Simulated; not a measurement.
Reactions of `CC(C)(C)C(=O)O`.

Gas-phase electronic energies from the program, PBE0-D4/def2-TZVP geometries. CCSD(T)/CBS is the MP2 limit (def2-TZVPP, def2-QZVPP) plus CCSD(T) − MP2 in def2-TZVPP, frozen cores. This one scheme is used for every species. Functionals use def2-TZVPP. B3LYP here is the variant with VWN-RPA as its local correlation; programs differ in this. One conformer a species, not always the lowest.

```json
{"reaction": "`CC(C)(C)C(=O)O` → `O=CO` + `C=C(C)C`", "PBE0-D4 (kJ/mol)": "129", "B3LYP-D4 (kJ/mol)": "106", "MP2/CBS(def2) (kJ/mol)": "133", "r2SCAN-D4 (kJ/mol)": "124"}
{"reaction": "`CC(C)(C)C(=O)O` → `CC1CCOCO1`", "PBE0-D4 (kJ/mol)": "112", "B3LYP-D4 (kJ/mol)": "121", "MP2/CBS(def2) (kJ/mol)": "128", "r2SCAN-D4 (kJ/mol)": "122"}
{"reaction": "`CC(C)(C)C(=O)O` + `CNC` → `CN(C)C(=O)C(C)(C)C` + H₂O", "PBE0-D4 (kJ/mol)": "5", "B3LYP-D4 (kJ/mol)": "6", "MP2/CBS(def2) (kJ/mol)": "-6", "r2SCAN-D4 (kJ/mol)": "9"}
{"reaction": "`CC(C)(C)C(=O)O` → `COC1CCCO1`", "PBE0-D4 (kJ/mol)": "125", "B3LYP-D4 (kJ/mol)": "135", "MP2/CBS(def2) (kJ/mol)": "142", "r2SCAN-D4 (kJ/mol)": "138"}
{"reaction": "`CC(C)(C)C(=O)O` + `CC(=O)C(C)C` → `CC(C)C(=O)CC(=O)C(C)(C)C` + H₂O", "PBE0-D4 (kJ/mol)": "47", "B3LYP-D4 (kJ/mol)": "47", "MP2/CBS(def2) (kJ/mol)": "33", "r2SCAN-D4 (kJ/mol)": "51"}
{"reaction": "`CC(C)(C)C(=O)O` + `CC(C)(C)O[Si]O` → `CC(C)(C)O[Si]OC(C)(C)C` + `O=CO`", "PBE0-D4 (kJ/mol)": "52", "B3LYP-D4 (kJ/mol)": "42", "MP2/CBS(def2) (kJ/mol)": "61", "r2SCAN-D4 (kJ/mol)": "51"}
```

(1) Give the CCSD(T)/CBS values in the same order. (An estimate is asked.)

Largest T1 diagnostic: 0.016, for `O=CO`.

Answers

(1) The program gave: 124, 118, 2, 134, 37, 57 kJ/mol.

Wall-clock times of runs on species here (3 to 30 atoms): PBE0-D4/def2-TZVPP single point (12 runs), 0.2 to 13 s each on 2 to 11 threads, plus one NVIDIA H100 GPU for 8 of the runs; PBE0-D4/def2-TZVP vibrational analysis (4 runs), 0.8 to 95 s each on 2 to 4 threads. They ran on various AMD EPYC and Arm Neoverse processors (where recorded). Some hosts and some GPUs were shared, so the times are rough. The program was a development build.
